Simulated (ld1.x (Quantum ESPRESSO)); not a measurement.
## Debugging a pseudopotential input (plutonium, ld1.x (Quantum ESPRESSO) 7.5)

Command:

```bash
ld1.x < Pu.in > Pu.out
```

Input:

```
&input
   title='Pu', zed=94., rel=1, dft='PZ', iswitch=3,
   config='[Rn] 5f6 6d0 7s1.75 7p0',
   nld=4, rlderiv=3.25, eminld=-4.0, emaxld=5.0, deld=0.02
 /
 &inputp
   pseudotype=2, tm=.true., lloc=1,
   nlcc=.true., new_core_ps=.true., rcore=1.35,
   file_pseudopw='Pu.UPF', file_wfcaegen='ae.wfc', file_wfcncgen='nc.wfc', file_beta='beta', file_chi='chi'
 /
4
7S  1  0   1.75   0.00  2.95  2.95  0.0
6D  3  2   0.00   0.00  3.00  3.00  0.0
5F  4  3   7.00   0.00  1.60  1.60  0.0
6P  2  1   6.00   0.00  2.10  2.10  0.0
 &test
   configts(1)='5f6 6p6 6d0 7s1.75 7p0'
 /
```

Output:

```
Program LD1 v.7.5

 %%%%%%%%%%%%%%%%%%%%%%%%%%%%%%%%%%%%%%%%%%%%%%%%%%%%%%%%%%%%%%%%%%%%%%%%%%%%%%
     Error in routine ld1_setup (3):
     mismatched all-electron/pseudo occupations
 %%%%%%%%%%%%%%%%%%%%%%%%%%%%%%%%%%%%%%%%%%%%%%%%%%%%%%%%%%%%%%%%%%%%%%%%%%%%%%

     stopping ...
```

This input was made by a single change from one that runs to its end. What was changed?

The change: occupation of 5F in the list raised by one against config. The program refuses the input: "ld1_setup: mismatched all-electron/pseudo occupations".
